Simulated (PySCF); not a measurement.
Job file and geometry (Å, from GFN2-xTB) of an NMR shielding run on SMILES CC(=S)[S][Ge@H]([CH3])[SH], C3H8GeS3, GIAO PBE0/pcSseg-1 NMR shielding, non-relativistic, gas phase in PySCF; density fitting, a coarse starting grid and PySCF grid level 2 are the driver's defaults:

```
$ OMP_NUM_THREADS=1 python probes_run.py task.json out

{"job": {"kind": "nmr", "xc": "PBE0", "basis": "pcSseg-1"}, "charge": 0, "multiplicity": 1}
C      3.025607    -0.457966    -0.185447
C      1.559765    -0.338618     0.037088
S      0.758122    -1.280212     1.104541
S      0.778571     0.874094    -0.920694
Ge    -1.336532     0.696943    -0.049250
C     -2.265232    -0.961175    -0.619979
S     -2.491030     2.391990    -0.926743
H      3.429742    -1.277141     0.404478
H      3.520521     0.471083     0.100496
H      3.235445    -0.626783    -1.241866
H     -1.201108     0.956525     1.449247
H     -3.180993    -1.068524    -0.046786
H     -1.647193    -1.839649    -0.467725
H     -2.517541    -0.871252    -1.674197
H     -1.672558     3.338675    -0.490731
```

Task: What does the program print?

Result: 
```
coarse grid: 61680 points
cycle   1  E = -3389.5416840213  dE = -6.438e-03  |g| = 9.891e-01  |ddm| = 3.825e+00
cycle   2  E = -3389.4239344356  dE =  1.177e-01  |g| = 1.200e+00  |ddm| = 1.650e+00
cycle   3  E = -3389.6344255349  dE = -2.105e-01  |g| = 2.504e-01  |ddm| = 1.287e+00
cycle   4  E = -3389.6501222834  dE = -1.570e-02  |g| = 1.052e-01  |ddm| = 4.212e-01
cycle   5  E = -3389.6528750161  dE = -2.753e-03  |g| = 1.765e-02  |ddm| = 1.327e-01
cycle   6  E = -3389.6529693644  dE = -9.435e-05  |g| = 3.303e-03  |ddm| = 2.983e-02
cycle   7  E = -3389.6529715442  dE = -2.180e-06  |g| = 1.735e-03  |ddm| = 5.679e-03
final grid: 124880 points
cycle   8  E = -3389.6530146615  dE =  1.200e-06  |g| = 2.610e-03  |ddm| = 6.055e-03
cycle   9  E = -3389.6530111649  dE =  3.497e-06  |g| = 4.196e-03  |ddm| = 9.677e-03
cycle  10  E = -3389.6530167362  dE = -5.571e-06  |g| = 3.887e-04  |ddm| = 6.334e-03
cycle  11  E = -3389.6530167782  dE = -4.194e-08  |g| = 7.931e-05  |ddm| = 5.175e-04
cycle  12  E = -3389.6530167798  dE = -1.590e-09  |g| = 1.027e-05  |ddm| = 8.567e-05
cycle  13  E = -3389.6530167798  dE = -2.910e-11  |g| = 2.070e-06  |ddm| = 1.131e-05
converged SCF energy = -3389.6530167798

GIAO shielding tensors (ppm)
atom      isotropic    diamagn.    paramagn.     s11        s22        s33       span
  0 C      142.796     246.439    -103.643    118.522    122.012    187.854     69.333
  1 C      -73.978     263.786    -337.764   -229.449   -120.177    127.692    357.142
  2 S     -295.832    1060.318   -1356.150  -1057.637   -274.747    444.888   1502.524
  3 S      218.960    1059.957    -840.998   -163.098    244.364    575.613    738.711
  4 Ge    1331.191    2757.554   -1426.363   1235.440   1353.213   1404.920    169.479
  5 C      180.060     250.400     -70.340    170.638    172.078    197.464     26.826
  6 S      727.391    1056.494    -329.103    645.026    668.915    868.231    223.206
  7 H       28.621      28.577       0.044     24.495     28.169     33.198      8.703
  8 H       28.509      27.914       0.594     24.875     27.827     32.824      7.949
  9 H       28.532      28.139       0.393     24.865     27.956     32.776      7.911
 10 H       25.227      29.680      -4.453     17.946     21.784     35.951     18.004
 11 H       30.736      28.234       2.502     25.946     27.530     38.731     12.785
 12 H       30.050      31.231      -1.181     23.465     29.696     36.990     13.525
 13 H       30.889      29.076       1.813     26.054     28.249     38.364     12.310
 14 H       31.278      29.892       1.386     22.460     28.132     43.243     20.783
```

Relativistic effects, spin–orbit coupling among them, are left out; they matter for Ge and for the light atoms bonded to it.

Size and cost of the density-fitted run: 204 basis functions, 83 s wall time on 1 thread of an Arm Neoverse N1, shared host; peak memory 1 GiB.
